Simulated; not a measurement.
Isolated molecules relaxed with PBE0-D4/def2-TZVP; ΔE leaves out vibrations. CBS: MP2 limit from def2 TZ/QZ plus the TZ coupled-cluster correction, frozen cores. DFT in def2-TZVPP. Elements past krypton have def2 core potentials. For Te outer-core shells are correlated without core-valence functions, which leaves a few kJ/mol of doubt a bond. One conformer a species, not always the lowest.

Consider the formal exchange of groups at a Te–C bond: `CNC[TeH]` + `NC(=O)S` → `O=C(S)[TeH]` + `CNCN`.

| species | LDA (SPW92) energy (Eh) |
| --- | --- |
| `CNC[TeH]` | -401.62570 |
| `NC(=O)S` | -565.47954 |
| `O=C(S)[TeH]` | -778.16122 |
| `CNCN` | -188.92648 |

Q: Work out ΔE.

A: ΔE = (-778.16122) + (-188.92648) − (-401.62570) − (-565.47954) = 0.01754 Eh = +46.1 kJ/mol. CCSD(T)/CBS gives +45.0 kJ/mol.

Largest T1 diagnostic among the species: 0.016.

From r2SCAN to r2SCAN0 (25 % exact exchange), in def2-TZVPP and without D4, ΔE moves by +8.4 kJ/mol. Leaving LDA and LC-ωPBE aside and taking each functional with its dispersion term where it has one, the values, not all of them listed here, spread over 18.0 kJ/mol, from BLYP-D4 to BHLYP-D4. LDA lies +6.2 kJ/mol from PBE without D4. In def2-TZVPP, CCSD(T) changes the Hartree–Fock value by −21.3 kJ/mol (the triples alone add −4.7 kJ/mol) and MP2 changes it by −19.8 kJ/mol.

Wall-clock times of runs on species here (6 to 12 atoms): BLYP-D4/def2-TZVPP single point (4 runs), 0.9 to 3 s each; CCSD(T)/def2-TZVPP single point (4 runs), 36 s to 8.4 min each. They ran on 2 to 4 threads of various AMD EPYC and Arm Neoverse processors (where recorded). Some hosts were shared with other jobs. The program was a development build.
